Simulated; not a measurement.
Isoelectronic series with 18 electrons, each ion in its NIST ground configuration. All-electron calculation, scalar-relativistic Kohn-Sham, BLYP, spin-polarised, spherical densities, finite nucleus; Fermi nuclear charge, rms radius of each element as measured or else 0.836 A^(1/3) + 0.57 fm. Program: a radial shooting solver on a logarithmic mesh with Libxc functionals. Total energies (hartree) and orbital eigenvalues (eV):

[
 {"ion": "Ar", "configuration": "[Ar]", "E (hartree)": "-529.43587", "3p": "-10.1415", "3s": "-24.1339"},
 {"ion": "Fe8+", "configuration": "[Ar]", "E (hartree)": "-1252.23464", "3p": "-220.2681", "3s": "-255.8751"},
 {"ion": "Se16+", "configuration": "[Ar]", "E (hartree)": "-2301.23295", "3p": "-632.1685", "3s": "-693.2910"},
 {"ion": "Mo24+", "configuration": "[Ar]", "E (hartree)": "-3686.08897", "3p": "-1243.990", "3s": "-1337.880"},
 {"ion": "Sn32+", "configuration": "[Ar]", "E (hartree)": "-5420.60935", "3p": "-2058.867", "3s": "-2197.925"},
 {"ion": "Ce40+", "configuration": "[Ar]", "E (hartree)": "-7523.1440", "3p": "-3081.669", "3s": "-3285.650"},
 {"ion": "Dy48+", "configuration": "[Ar]", "E (hartree)": "-10017.5801", "3p": "-4318.680", "3s": "-4617.714"},
 {"ion": "W56+", "configuration": "[Ar]", "E (hartree)": "-12935.1417", "3p": "-5777.601", "3s": "-6216.559"},
 {"ion": "Pb64+", "configuration": "[Ar]", "E (hartree)": "-16316.6596", "3p": "-7467.645", "3s": "-8112.425"},
 {"ion": "Th72+", "configuration": "[Ar]", "E (hartree)": "-20216.0420", "3p": "-9399.687", "3s": "-10346.46"},
 {"ion": "Cf80+", "configuration": "[Ar]", "E (hartree)": "-24708.5843", "3p": "-11586.42", "3s": "-12977.09"},
 {"ion": "Sg88+", "configuration": "[Ar]", "E (hartree)": "-29897.5461", "3p": "-14042.66", "3s": "-16087.18"}
]

Cost: 12 timed runs behind this needed 0.16 to 0.19 s of wall time each (median 0.17 s), on one thread (processor not recorded).
